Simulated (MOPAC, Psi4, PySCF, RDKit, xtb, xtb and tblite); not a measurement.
Two geometries of C6H7BO3, SMILES OB(c1ccc(cc1)O)O, relaxed at GFN2-xTB with one dihedral held; other torsions can differ between them too.

Structure A

```
17

O     -2.8160     1.4971     0.0549
B     -2.2213     0.2459     0.0349
O     -2.6290    -0.6923     0.9137
C     -1.0604    -0.1171    -0.9654
C     -0.4158    -1.3533    -0.9067
C      0.6032    -1.6782    -1.7796
C      1.0070    -0.7662    -2.7485
O      2.0064    -1.0416    -3.6289
C      0.3755     0.4714    -2.8297
C     -0.6387     0.7819    -1.9487
H     -2.3254     2.2205     0.4280
H     -3.3512    -0.4224     1.4835
H     -0.7282    -2.0641    -0.1571
H      1.0914    -2.6429    -1.7161
H      2.3496    -1.9286    -3.4653
H      0.6960     1.1679    -3.5886
H     -1.1289     1.7419    -2.0230
```

Structure B

```
17

O      2.4126     0.3781     1.3813
B      2.2500     0.2334     0.0239
O      2.2855    -1.0118    -0.4953
C      2.1314     1.4582    -0.9632
C      2.1293     1.2633    -2.3447
C      2.0259     2.3220    -3.2248
C      1.9169     3.6209    -2.7411
O      1.8143     4.6956    -3.5683
C      1.9109     3.8405    -1.3671
C      2.0175     2.7720    -0.5016
H      3.0025     1.0693     1.6683
H      2.3682    -1.7053     0.1610
H      2.2120     0.2561    -2.7228
H      2.0279     2.1470    -4.2935
H      1.8262     4.4018    -4.4874
H      1.8213     4.8524    -1.0042
H      2.0018     2.9607     0.5632
```

Q: Which is lower in energy at the level PBE0-D3(BJ)/def2-SVP // GFN2-xTB in Psi4, and by how much?

A: B is lower, by 3.88 kcal/mol (dihedral H11–O1–B2–O3: 105° in A, 135° in B).

E(B) − E(A) in kcal/mol at the other levels, on the same two geometries: GFN2-xTB (xtb and tblite) -4.36; PBE0/def2-SVP // GFN2-xTB (Psi4) -3.85; PBE/def2-SVP // GFN2-xTB (Psi4) -3.89; PBE-D3(BJ)/def2-SVP // GFN2-xTB (Psi4) -3.93; UFF // GFN2-xTB (RDKit) 5.00; AM1, restricted, heats of formation // GFN2-xTB (MOPAC) -4.85; PM7, restricted, heats of formation // GFN2-xTB (MOPAC) -2.05; GFN1-xTB // GFN2-xTB (xtb) -2.94; restricted B3LYP/6-31G*, spherical d, density fitting // GFN2-xTB (PySCF) -3.94; restricted Hartree-Fock/6-31G*, spherical d, density fitting // GFN2-xTB (PySCF) -3.61; restricted MP2 (frozen core)/3-21G // GFN2-xTB (PySCF) -3.62; restricted Hartree-Fock/STO-3G // GFN2-xTB (PySCF) -6.01.
